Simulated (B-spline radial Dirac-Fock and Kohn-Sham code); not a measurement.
What relativity does to the binding energies of Cm⁺

System: curium as Cm⁺, configuration [Rn] 5f7 7s2.

Both columns are ΔSCF binding energies of the configuration average from a radial B-spline solver: non-relativistic Hartree-Fock with a point nucleus, and Dirac-Fock with a finite nucleus and the Coulomb interaction alone, averaged over the two j levels with weights 2j+1.

```csv
shell,Hartree-Fock (eV),Dirac-Fock (eV),shift (eV),shift (%)
1s,110384.9,129102.9,+18717.94,+16.96
2s,19464.1,24670.9,+5206.76,+26.75
2p,18832.7,20633.6,+1800.81,+9.56
3s,5040.7,6389.1,+1348.40,+26.75
3p,4729.9,5248.4,+518.50,+10.96
3d,4155.2,4123.3,-31.92,-0.77
4s,1343.4,1715.6,+372.21,+27.71
4p,1196.6,1333.3,+136.74,+11.43
4d,924.1,910.8,-13.33,-1.44
4f,543.8,497.4,-46.36,-8.53
5s,316.6,408.5,+91.93,+29.03
5p,256.1,284.4,+28.32,+11.06
5d,148.4,140.3,-8.10,-5.46
5f,28.22,18.22,-10.00,-35.43
6s,56.66,72.89,+16.23,+28.65
6p,37.06,39.70,+2.64,+7.12
7s,10.36,11.93,+1.57,+15.13
```

Relativity binds 1s, 2s, 2p, 3s, 3p, 4s, 4p, 5s, 5p, 6s, 6p, 7s more strongly, among those listed most of all 5s in relative terms, and 3d, 4d, 4f, 5d, 5f more weakly, because the contracted s and p shells screen the nucleus better.

Values without a named source are computed, but for edge energies of neutral atoms, which are taken from tables.
